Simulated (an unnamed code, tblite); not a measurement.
Cost and result up the ladder for C12H14In2 (relaxed from a model of (H2In-mu-Ph)2, whose bonding it doesn't keep) (28 atoms). Charge 0, multiplicity 1. Geometry: PBE-D4/def2-SVP.

```xyz
28

In    0.4925    1.2435    1.2627
H    -0.1297    2.8684    1.1727
H     0.8962    0.3221    2.6766
C     1.5305    0.6174   -0.6114
C     2.1317   -0.6664   -0.6992
C     2.9470   -1.0190   -1.7839
C     3.1724   -0.0971   -2.8208
C     2.5877    1.1766   -2.7666
C     1.7785    1.5295   -1.6713
In   -0.9743    0.1583   -1.5512
H    -0.5781   -1.2491   -2.4859
H    -1.4585    1.7323   -2.1201
C    -1.6583   -0.2454    0.5348
C    -1.3852   -1.4983    1.1453
C    -1.9572   -1.8522    2.3754
C    -2.8107   -0.9522    3.0369
C    -3.0950    0.2957    2.4632
C    -2.5268    0.6423    1.2238
H     1.9594   -1.4054    0.1015
H     3.4062   -2.0191   -1.8272
H     3.8063   -0.3755   -3.6769
H     2.7615    1.9009   -3.5781
H     1.3333    2.5377   -1.6383
H    -0.7114   -2.2139    0.6443
H    -1.7341   -2.8318    2.8266
H    -3.2545   -1.2258    4.0066
H    -3.7625    1.0036    2.9795
H    -2.7670    1.6231    0.7810
```

The unnamed code on 4 threads of Arm Neoverse V1 on a shared host; xTB runs through tblite. Times are rough, summed over both states, and most runs start from the orbitals of an earlier one. PBE0-D4/def2-SVP serves as the yardstick here, not as an exact answer. The other state is a doublet.

In the def2 sets In takes a core potential; there is no spin–orbit coupling. The xTB rows come from tblite. HOMO above LUMO, or a gap near zero within one spin, warns that the state may not be the lowest or that an electron is smeared out.

Raw xTB energies of ions are shifted by several eV.

```tsv
level	functions	wall time	vertical IE (eV)	difference from PBE0-D4/def2-SVP (eV)	remarks
GFN2-xTB	80	–	12.31	3.81	–
GFN1-xTB	94	–	12.41	3.91	–
PBE-D4/def2-SVP	290	28 s	8.06	-0.44	gap within one spin near zero (+1 doublet)
PBE0-D4/def2-SVP	290	76 s	8.50	0.00	–
```
